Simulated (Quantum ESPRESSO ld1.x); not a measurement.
Values are calculated unless marked as measured or tabulated.
Spin polarisation of the 5f3 shell in U. Start: [Rn] 5f(up 1.5, down 1.5) 6d(up 0.5, down 0.5) 7s2; electrons of 5f are moved from spin down to spin up, other shells keep equal spins. Code: ld1.x of Quantum ESPRESSO 7.5. Model: scalar-relativistic Kohn-Sham, LDA (Slater exchange, VWN5 correlation), spin-polarised, spherical densities, point nucleus.

moment (Bohr magnetons)  E - E(0) (eV)  e(5f up) (eV)  e(5f down) (eV)  6d down minus up (eV)  7s down minus up (eV)  6p down minus up (eV)
0                                0.000         -3.491           -3.491                  0.000                  0.000                  0.000
0.75                            -0.068         -3.664           -3.304                  0.116                  0.056                  0.303
1.5                             -0.270         -3.821           -3.101                  0.232                  0.112                  0.607
2.25                            -0.608         -3.961           -2.882                  0.348                  0.169                  0.911
3                               -1.081         -4.085           -2.647                  0.465                  0.227                  1.216

At moment 3 the spin-polarisation energy is -1.081 eV and the 5f exchange splitting 1.438 eV, that is 0.479 eV per Bohr magneton; E = -I m^2/4 would give I = 0.480 eV.

Cost: 5 timed runs behind this took 1 to 1.2 s of wall time each (median 1.1 s), on one thread of Intel Xeon at 2.6 GHz. The hosts were shared with other jobs, which can slow a run.
